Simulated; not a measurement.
Reactions of C3H9NSi (`C=CN(C)[SiH3]`).

Calculated with an electronic-structure code (gas phase, PBE0-D4/def2-TZVP geometries, no zero-point term in ΔE). CCSD(T)/CBS adds triple-zeta CCSD(T) − MP2 to the extrapolated MP2 energy (def2 sets, frozen cores). This one scheme is used for every species. For Br outer-core shells are correlated without core-valence functions, which leaves a few kJ/mol of doubt a bond. Scalar relativity is left out up to krypton. Each species was taken in one conformer, which may not be the lowest.

```json
{"reaction": "`C=CN(C)[SiH3]` + `COB(N)Br` → `NB(Br)O[SiH3]` + `C=CN(C)C`", "CCSD/CBS(def2) (eV)": "-0.79"}
{"reaction": "`C=CN(C)[SiH3]` → `CC(C)[Si]N`", "CCSD/CBS(def2) (eV)": "-0.44"}
{"reaction": "`C=CN(C)[SiH3]` + `B[SiH](O)F` → `B[SiH](F)OC` + `C=CN[SiH3]`", "CCSD/CBS(def2) (eV)": "0.30"}
{"reaction": "`C=CN(C)[SiH3]` → `C=CNC` + `[SiH2]`", "CCSD/CBS(def2) (eV)": "2.97"}
{"reaction": "`C=CN(C)[SiH3]` + `CO[Si](C)(N)O` → `CO[Si](N)(O)[SiH3]` + `C=CN(C)C`", "CCSD/CBS(def2) (eV)": "1.35"}
{"reaction": "`C=CN(C)[SiH3]` → `CC(=N)C[SiH3]`", "CCSD/CBS(def2) (eV)": "-0.03"}
{"reaction": "`C=CN(C)[SiH3]` → `C=CCN[SiH3]`", "CCSD/CBS(def2) (eV)": "0.00"}
{"reaction": "`C=CN(C)[SiH3]` → `C=NC[SiH2]C`", "CCSD/CBS(def2) (eV)": "0.20"}
{"reaction": "`C=CN(C)[SiH3]` + `CO[SiH2]S` → `CO[SiH2]S[SiH3]` + `C=CNC`", "CCSD/CBS(def2) (eV)": "-0.13"}
{"reaction": "`C=CN(C)[SiH3]` → `CC([SiH3])C=N`", "CCSD/CBS(def2) (eV)": "0.27"}
```

Q: Give the CCSD(T)/CBS values in the same order. (An estimate is asked.)

A: the program gave: -0.78, -0.44, 0.33, 3.03, 1.32, -0.04, 0.02, 0.19, -0.14, 0.26 eV.

Largest T1 diagnostic: 0.014, for `[SiH2]`.

Wall times of runs on species here (3 to 15 atoms): PBE0-D4/def2-TZVP relaxation (18 runs), 1.3 to 94 s each on 2 to 4 threads, plus one NVIDIA H100 GPU for 5 of the runs; PBE0-D4/def2-TZVP vibrational analysis (13 runs), 0.9 s to 4.2 min each on 2 to 4 threads, plus one NVIDIA H100 GPU for 2 of the runs. They ran on various AMD EPYC, Arm Neoverse and Intel Xeon processors (where recorded). Some hosts and some GPUs were shared, and the program was a development build.
